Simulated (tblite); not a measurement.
Parent: `[CH3:1][O:2][CH2:3][C@@:4]1([C:5]#[N:6])[O:7][C@H:8]1[F:9]` with C1–O2–C3–C4 179°, O2–C3–C4–C5 66°, C5H6FNO2.

Structures optimised with GFN2-xTB, isolated species. One conformer each, not checked by frequencies here.

| coordinate of the parent | value |
| --- | --- |
| C1–O2 | 1.408 Å |
| O2–C3 | 1.404 Å |
| C3–C4 | 1.520 Å |
| C4–C5 | 1.437 Å |
| C5≡N6 | 1.142 Å |
| C4–O7 | 1.416 Å |
| O7–C8 | 1.365 Å |
| C8–F9 | 1.346 Å |
| C4–C8 | 1.477 Å |
| C1–O2–C3 | 113.0° |
| O2–C3–C4 | 107.4° |
| C3–C4–C5 | 115.1° |
| C3–C4–O7 | 117.7° |
| C3–C4–C8 | 119.8° |
| C5–C4–O7 | 116.6° |
| C5–C4–C8 | 118.6° |
| O7–C4–C8 | 56.3° |
| C4–C5–N6 | 179.4° |
| C4–O7–C8 | 64.1° |
| O7–C8–F9 | 116.3° |
| C4–C8–O7 | 59.6° |
| C4–C8–F9 | 118.4° |

**Question.** How does the shared frame change in `[CH3:1][O:2][CH2:3][C@@:4]1([C:5]#[N:6])[O:7][C@H:8]1[CH2:9][F:10]` with C1–O2–C3–C4 -172°, O2–C3–C4–C5 85°, O7–C8–C9–F10 -120°, C6H8FNO2? Atoms pair as C1 = C1, O2 = O2, C3 = C3, C4 = C4, C5 = C5, N6 = N6, O7 = O7, C8 = C8 (parent first).

**Answer.** 
```csv
parent,relative,value in the relative,change
C1–O2,C1–O2,1.409 Å,+0.001
O2–C3,O2–C3,1.406 Å,+0.002
C3–C4,C3–C4,1.522 Å,+0.002
C4–C5,C4–C5,1.437 Å,0.000
C5≡N6,C5≡N6,1.143 Å,+0.001
C4–O7,C4–O7,1.404 Å,-0.012
O7–C8,O7–C8,1.394 Å,+0.029
C4–C8,C4–C8,1.480 Å,+0.003
C1–O2–C3,C1–O2–C3,113.0°,0.0
O2–C3–C4,O2–C3–C4,108.6°,+1.2
C3–C4–C5,C3–C4–C5,114.2°,-0.9
C3–C4–O7,C3–C4–O7,117.7°,0.0
C3–C4–C8,C3–C4–C8,120.9°,+1.1
C5–C4–O7,C5–C4–O7,116.8°,+0.2
C5–C4–C8,C5–C4–C8,117.9°,-0.7
O7–C4–C8,O7–C4–C8,57.7°,+1.4
C4–C5–N6,C4–C5–N6,179.0°,-0.4
C4–O7–C8,C4–O7–C8,63.9°,-0.2
C4–C8–O7,C4–C8–O7,58.4°,-1.2
```

Of the parent's bonds, O7–C8 changes most (+0.029 Å). Bonds of the relative outside the shared frame: C8–C9 1.513, C9–F10 1.369 Å. Point group C1 → C1.

These are computed values.

Time and hardware: of two timed runs behind this (GFN2-xTB geometry optimisation; inputs of 15 to 18 atoms), the shorter took 0.19 s of wall time and the longer 0.65 s, on one thread of Arm Neoverse V2. The hosts were shared with other jobs.
